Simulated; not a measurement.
Cf IX, configuration [Rn] 5f4. Calculated with a radial shooting solver on a logarithmic mesh with Libxc functionals: scalar-relativistic Kohn-Sham, BLYP, spin-polarised, spherical densities, finite nucleus; open shells are filled with parallel spins first (spin-orbit coupling, left out, can overturn this in heavy ions); Fermi nuclear charge, rms radius 5.84 fm (estimated from 0.836 A^(1/3) + 0.57 fm).

Normalised radial functions P(r) = r R(r), r in bohr:

r	6s up	6p up
0.001217	0.1042	0.0047
0.001624	0.1209	0.0074
0.002165	0.1374	0.0116
0.002865	0.1514	0.0179
0.003821	0.1605	0.0276
0.005097	0.1597	0.0421
0.006798	0.1429	0.0631
0.009067	0.1034	0.0920
0.01209	0.0365	0.1288
0.01613	-0.0557	0.1699
0.02151	-0.1568	0.2047
0.02869	-0.2295	0.2123
0.03827	-0.2193	0.1643
0.05063	-0.0892	0.0441
0.06753	0.1411	-0.1360
0.09007	0.3223	-0.2794
0.1201	0.2441	-0.2392
0.1602	-0.1299	0.0431
0.2137	-0.4505	0.3607
0.285	-0.2450	0.3265
0.3802	0.3859	-0.1552
0.5071	0.6422	-0.5778
0.6763	0.0257	-0.3349
0.902	-0.8620	0.4476
1.193	-1.1231	0.9978
1.592	-0.7260	0.9081
2.123	-0.2531	0.4520
2.832	-0.0444	0.1212
3.777	-0.0032	0.0148

6s up: eigenvalue -170.80 eV, 5 radial nodes at r = 0.0137, 0.0571, 0.147, 0.321, 0.682 bohr, <r> = 1.19 bohr, 90 % of the charge inside 1.67 bohr. 6p up: eigenvalue -130.15 eV, 4 radial nodes at r = 0.0546, 0.155, 0.352, 0.772 bohr, <r> = 1.40 bohr, 90 % of the charge inside 1.96 bohr.

The run behind this needed 0.31 s on one thread (processor not recorded).
